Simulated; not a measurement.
The fermium ion Fm51+, configuration [Kr] 4d9.5 4f3 5s0.5 (fractional occupations, a model configuration).

All-electron calculation, scalar-relativistic Kohn-Sham, HCTH/407, spin-unpolarised, spherical densities, point nucleus. Program: a radial shooting solver on a logarithmic mesh with Libxc functionals.

Energy parts (eV):
| part | energy |
|---|---|
| total | -896807.57 |
| kinetic | 1112631.10 |
| electron-nucleus | -2191608.53 |
| Hartree | 194629.26 |
| exchange-correlation | -12459.40 |

Orbitals (lengths in bohr, moments of r in powers of bohr; r(max) is where P^2 peaks):
| orbital | occ. | eigenvalue (eV) | <r^4> | <r> | <r^2> | r(max) |
|---|---|---|---|---|---|---|
| 1s | 2 | -145437.1 | 1.229e-07 | 0.01197 | 0.0002039 | 0.006890 |
| 2s | 2 | -30116.84 | 0.00001609 | 0.05021 | 0.003013 | 0.04215 |
| 2p | 6 | -24640.04 | 0.00001622 | 0.04810 | 0.002843 | 0.03708 |
| 3s | 2 | -9599.528 | 0.0005517 | 0.1292 | 0.01914 | 0.1199 |
| 3p | 6 | -8101.721 | 0.0007006 | 0.1352 | 0.02123 | 0.1248 |
| 3d | 10 | -6997.341 | 0.0005390 | 0.1234 | 0.01772 | 0.1024 |
| 4s | 2 | -4133.106 | 0.008879 | 0.2659 | 0.07965 | 0.2592 |
| 4p | 6 | -3608.649 | 0.01195 | 0.2848 | 0.09190 | 0.2782 |
| 4d | 9.5 | -3174.117 | 0.01283 | 0.2859 | 0.09356 | 0.2756 |
| 4f | 3 | -2782.922 | 0.009746 | 0.2638 | 0.07884 | 0.2270 |
| 5s | 0.5 | -2257.733 | 0.08185 | 0.4701 | 0.2469 | 0.4778 |
| 5p | 0 | -2033.219 | 0.1090 | 0.5037 | 0.2844 | 0.5148 |
| 5d | 0 | -1836.420 | 0.1280 | 0.5204 | 0.3058 | 0.5329 |
| 5f | 0 | -1660.736 | 0.1289 | 0.5156 | 0.3022 | 0.5223 |
| 6s | 0 | -1435.129 | 0.4696 | 0.7324 | 0.5979 | 0.7758 |

The highest occupied level is 5s at -2257.7 eV. Summed over all electrons, <r^2> = 2.326 bohr^2, which gives a Langevin (diamagnetic) susceptibility term of -1.84 x 10^-6 cm^3/mol.

The calculation behind this needed 0.2 s of wall time on one thread (processor not recorded).
